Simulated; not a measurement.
Reactions of `C[SiH](Cl)N[SiH2]Cl`.

Computed with an electronic-structure code on PBE0-D4/def2-TZVP structures; ΔE is electronic, products minus reactants. CCSD(T)/CBS adds triple-zeta CCSD(T) − MP2 to the extrapolated MP2 energy (def2 sets, frozen cores). This one scheme is used for every species. Functionals use def2-TZVPP. For Br, Ge outer-core shells are correlated without core-valence functions, which leaves a few kJ/mol of doubt a bond. Scalar relativity is left out up to krypton. One conformer a species, not always the lowest.

```json
{"reaction": "`C[SiH](Cl)N[SiH2]Cl` + `FC(Cl)Br` → `C[SiH2]N[SiH2]Cl` + `FC(Cl)(Cl)Br`", "CCSD(T)/CBS(def2) (kJ/mol)": "?"}
{"reaction": "`C[SiH](Cl)N[SiH2]Cl` + `BOC[SiH3]` → `[SiH3]CO[SiH2]Cl` + `BN[SiH](C)Cl`", "CCSD(T)/CBS(def2) (kJ/mol)": "-21"}
{"reaction": "`C[SiH](Cl)N[SiH2]Cl` + `CO[SiH2]CF` → `C[SiH](Cl)CF` + `CO[SiH2]N[SiH2]Cl`", "CCSD(T)/CBS(def2) (kJ/mol)": "?"}
{"reaction": "`C[SiH](Cl)N[SiH2]Cl` + CH₃NH₂ → `C[SiH](N)Cl` + `CN[SiH2]Cl`", "CCSD(T)/CBS(def2) (kJ/mol)": "3"}
{"reaction": "`C[SiH](Cl)N[SiH2]Cl` + `F[SiH2][AlH2]` → `F[SiH2][SiH2]Cl` + `C[SiH](Cl)[NH][AlH2]`", "CCSD(T)/CBS(def2) (kJ/mol)": "-37"}
{"reaction": "`C[SiH](Cl)N[SiH2]Cl` + `C#[C][AlH][CH3]` → `C#C[SiH](C)Cl` + `[CH3][AlH][NH][SiH2]Cl`", "CCSD(T)/CBS(def2) (kJ/mol)": "?"}
{"reaction": "`C[SiH](Cl)N[SiH2]Cl` + `B[S][GeH3]` → `Cl[SiH2][S][GeH3]` + `BN[SiH](C)Cl`", "CCSD(T)/CBS(def2) (kJ/mol)": "-34"}
{"reaction": "`C[SiH](Cl)N[SiH2]Cl` + `CS[SiH](F)Cl` → `C[Si@@H](Cl)S[Si@@H](F)Cl` + `CN[SiH2]Cl`", "CCSD(T)/CBS(def2) (kJ/mol)": "29"}
{"reaction": "`C[SiH](Cl)N[SiH2]Cl` + `[BH2][AlH2]` → `[AlH2][SiH2]Cl` + `BN[SiH](C)Cl`", "CCSD(T)/CBS(def2) (kJ/mol)": "-94"}
{"reaction": "`C[SiH](Cl)N[SiH2]Cl` + `C=CN[SiH2]Cl` → `C=CN([SiH2]Cl)[SiH2]Cl` + `C[SiH](N)Cl`", "CCSD(T)/CBS(def2) (kJ/mol)": "11"}
```

Task: Fill in the missing values. (Best estimate.)

Result: Computed: `C[SiH](Cl)N[SiH2]Cl` + `FC(Cl)Br` → `C[SiH2]N[SiH2]Cl` + `FC(Cl)(Cl)Br`: +200.2 kJ/mol; `C[SiH](Cl)N[SiH2]Cl` + `CO[SiH2]CF` → `C[SiH](Cl)CF` + `CO[SiH2]N[SiH2]Cl`: -7.5 kJ/mol; `C[SiH](Cl)N[SiH2]Cl` + `C#[C][AlH][CH3]` → `C#C[SiH](C)Cl` + `[CH3][AlH][NH][SiH2]Cl`: -11.2 kJ/mol.

Largest T1 diagnostic: 0.014, for `BOC[SiH3]`.

Wall times of runs on species here (5 to 14 atoms): PBE0-D4/def2-TZVPP single point (27 runs), 0.65 to 5.5 s each on 2 to 4 threads, plus one NVIDIA H100 GPU for 4 of the runs; PBE0-D4/def2-TZVP relaxation (27 runs), 3.6 s to 5.7 min each on 2 to 4 threads, plus one NVIDIA H100 GPU for 5 of the runs; CCSD(T)/def2-TZVPP single point (27 runs), 2.3 s to 7.7 min each on 2 to 4 threads, plus one NVIDIA H100 GPU for 7 of the runs; PBE0-D4/def2-TZVP vibrational analysis (17 runs), 16 s to 4.1 min each on 2 to 4 threads, plus one NVIDIA H100 GPU for 2 of the runs. They ran on various AMD EPYC, Arm Neoverse and Intel Xeon processors (where recorded). Some hosts and some GPUs were shared, and the program was a development build.
